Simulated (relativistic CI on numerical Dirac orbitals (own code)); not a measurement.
## One change at a time: Bk XCII

Base calculation: Dirac-Coulomb-Breit CI, KLI orbitals optimised for each configuration, model QED (radiative potential, 1s self-energy scaled to tabulated hydrogen-like ionisation energies), unscaled Slater integrals.

Configurations in the expansion (outside the closed core 1s2): 2s²2p², 2s2p³, 2p⁴, 2s²2p3s, 2s²2p3p, 2p³3s, 2s²2p3d, 2p³3p, 2p³3d, 2s2p²3s, 2s2p²3p, 2s2p²3d, 2s²2p4s, 2s²2p4p, 2s²2p4d, 2s²2p4f. Levels of other configurations are missing.

Variants: (1) P86 correlation estimate; (2) Breit term removed; (3) one mean potential for all configurations. Shifts of the energy above 2s²2p² ³P0, in eV, for the lowest level and the first level of each name with at least 55 % of one term (blank where a level changes its place among those of its configuration and J or its character, or is not in the variant):

```tsv
Level	Base	Δ(1)	Δ(2)	Δ(3)
2s²2p² ³P0	0.0	0.0	0.0	0.0
2s²2p² ³P1	5203.6	0.0	+63.4	+0.2
2s²2p² ¹D2	5218.9	0.0	+82.6	+0.2
2s²2p² ³P2	10485.3	0.0	+127.7	+0.4
2s²2p² ¹S0	10580.7	0.0	+105.9	+0.4
2s2p³ ³D°3	10909.0	-0.1	+111.1	+0.6
2s2p³ ³P°0	11020.7	-0.1	+60.4	+0.6
2s2p³ ¹D°2	11055.9	-0.1	+93.0	+0.6
2s2p³ ³P°1	11063.3	-0.1	+75.0	+0.6
2p⁴ ³P2	11572.6	-0.3	+32.3	+1.3
2p⁴ ¹S0	11670.2	-0.3	+10.4	+1.3
2p⁴ ³P1	16817.6	-0.3	+80.6	+1.1
2p⁴ ¹D2	16833.1	-0.3	+99.7	+1.1
2s²2p3s ³P°0	20331.9	+1.3	+94.6	-2.6
2s²2p3s ³P°1	20335.2	+1.3	+98.8	-2.5
2s²2p3p ³D1	20467.9	+1.3	+86.6	-2.1
2s²2p3p ³P0	20553.0	+1.3	+76.8	-2.0
2s2p²3s ³P0	20856.8	+1.1	+36.6	-2.9
2s²2p3d ³F°2	22130.0	+1.2	+104.0	-2.7
2p⁴ ³P0	22156.9	-0.3	+128.9	+0.9
2s²2p3s ³P°2	25639.8	+1.3	+154.3	-0.7
2s²2p3s ¹P°1	25653.5	+1.3	+153.1	-0.6
```

At this charge energies of transitions that change n are usually good to better than 1 %, and those within a shell (Δn = 0) to a few per cent.

Ionisation energy from the two ground configurations alone: base 35507.1 eV; Breit term removed 35620.1 eV. The NIST ASD value (theoretical) is 35500 eV.

LS names give the leading component of a level, which can be under half, so a name can repeat, a term be missing and a line seem to break the LS rules.

Timing: 4 timed runs behind this needed 0.59 to 2.1 s of wall time each, on one thread (processor not recorded).
